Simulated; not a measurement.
Reactions of Cl₃GeHO (`[OH][Ge]([Cl])([Cl])[Cl]`).

Program: an electronic-structure code. Geometries: PBE0-D4/def2-TZVP. ΔE: electronic, gas phase. CCSD(T)/CBS adds triple-zeta CCSD(T) − MP2 to the extrapolated MP2 energy (def2 sets, frozen cores). This one scheme is used for every species, atoms too. DFT in def2-TZVPP. B3LYP here is the variant with VWN-RPA as its local correlation; programs differ in this. No spin–orbit coupling; open shells (•) take unrestricted orbitals. Spin–orbit coupling would lower the free atoms: a little for Cl, O; clearly for Ge. def2 core potentials past Kr. Bonds to Br, Ge, In are less sure, by a few kJ/mol each and by 10 to 20 or more in all where they break to atoms, as the def2 sets lack core-valence functions. Scalar relativity is left out up to krypton. Each species was taken in one conformer, which may not be the lowest.

```csv
reaction,B3LYP-D4 (kJ/mol),MP2/CBS(def2) (kJ/mol),HF/CBS(def2) (kJ/mol),ωB97X-V (kJ/mol),CCSD(T)/CBS(def2) (kJ/mol)
`[OH][Ge]([Cl])([Cl])[Cl]` → 3 Cl• + Ge• + H• + O•,1845,1997,1290,1906,1903
`[OH][Ge]([Cl])([Cl])[Cl]` + HCl → `[Cl][Ge]([Cl])([Cl])[Cl]` + H₂O,-30,-33,-23,-26,-29
`[OH][Ge]([Cl])([Cl])[Cl]` + `CCCC(C)C` → `[CH3][Ge]([Cl])([Cl])[Cl]` + `CC(C)CCO`,60,68,65,61,63
`[OH][Ge]([Cl])([Cl])[Cl]` + HBr → `[Cl][Ge]([Cl])([Cl])[Br]` + H₂O,-38,-44,-27,-31,-38
`[OH][Ge]([Cl])([Cl])[Cl]` + `[SH][In]([SH])[Br]` → `[Cl][Ge]([Cl])([Cl])[Br]` + `[OH][In]([SH])[SH]`,71,70,97,75,73
`[OH][Ge]([Cl])([Cl])[Cl]` + `FCC(F)(F)F` → `F[C](F)(F)[Ge]([Cl])([Cl])[Cl]` + `OCF`,95,115,127,104,110
`[OH][Ge]([Cl])([Cl])[Cl]` + `F[Si](F)(S)Cl` → `[OH][Ge]([F])([Cl])[Cl]` + `F[Si](S)(Cl)Cl`,57,56,62,53,57
`[OH][Ge]([Cl])([Cl])[Cl]` + `C[O][Ge]([CH3])([NH2])[Cl]` → `C[O][Ge]([OH])([Cl])[Cl]` + `[CH3][Ge]([NH2])([Cl])[Cl]`,-4,-6,-10,-5,-6
`[OH][Ge]([Cl])([Cl])[Cl]` + `C[O][GeH]([OH])[F]` → `[OH][GeH]([Cl])[Cl]` + `C[O][Ge]([OH])([F])[Cl]`,-6,-5,-12,-8,-7
`[OH][Ge]([Cl])([Cl])[Cl]` → Cl• + `[OH][Ge]([Cl])[Cl]`•,370,431,294,401,407
```

Largest T1 diagnostic: 0.015, for `[OH][In]([SH])[SH]`.

Wall-clock times of runs on species here (2 to 20 atoms): PBE0-D4/def2-TZVPP single point (24 runs), 0.2 to 13 s each on 2 to 4 threads, plus one NVIDIA H100 GPU for 5 of the runs; PBE0-D4/def2-TZVP vibrational analysis (17 runs), 0.8 s to 2.7 min each on 2 to 4 threads, plus one NVIDIA H100 GPU for one of the runs. They ran on various AMD EPYC, Arm Neoverse and Intel Xeon processors (where recorded). Some hosts and some GPUs were shared, and the program was a development build.
